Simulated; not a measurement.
Reactions of C$_{2}$H$_{6}$BN (`BC=NC`).

Computed with an electronic-structure code on PBE0-D4/def2-TZVP structures; ΔE is electronic, products minus reactants. CBS: MP2 limit from def2 TZ/QZ plus the TZ coupled-cluster correction, frozen cores. This one scheme is used for every species. Double bonds are as drawn, so ΔE can hold a change between cis and trans. For Se outer-core shells are correlated without core-valence functions, which leaves a few kJ/mol of doubt a bond. Scalar relativity is left out up to krypton. Each species was taken in one conformer, which may not be the lowest. Close contacts that the SMILES don't draw, and that count in the energies: Cl···B 2.33 Å in `B[Si](O)([SiH3])Cl`; O···B 1.68 Å in `BCO`.

**Question.** Order these by ΔE at CCSD(T)/CBS, lowest first. (An estimate is asked.)
A. `B/C=N/C` + `CB[SiH2]S` → `BS[SiH2]BC` + `C=NC`
B. `B/C=N/C` + `[SiH3]N[SiH2]Cl` → `BN([SiH3])[SiH2]Cl` + `C=NC`
C. `B/C=N/C` + `N[SiH]1CN1` → `BN[SiH]1CN1` + `C=NC`
D. `B/C=N/C` + `BCO` → `BCO/C=N/C` + BH₃
E. `B/C=N/C` + `C[SeH]` → `C/N=C\[Se]C` + BH₃
F. `B/C=N/C` + `O[SiH]([SiH3])Cl` → `B[Si](O)([SiH3])Cl` + `C=NC`

**Answer.** C (-1.37 eV), B (-1.20 eV), A (-0.91 eV), D (+0.13 eV), E (+0.23 eV), F (+0.40 eV).

Largest T1 diagnostic: 0.014, for `BS[SiH2]BC`.

Wall-clock times of runs on species here (4 to 14 atoms): PBE0-D4/def2-TZVP relaxation (15 runs), 2 s to 2 min each; PBE0-D4/def2-TZVP vibrational analysis (10 runs), 3.5 s to 3.2 min each. They ran on 2 to 4 threads of various AMD EPYC, Arm Neoverse and Intel Xeon processors (where recorded). Some hosts were shared, and the program was a development build.
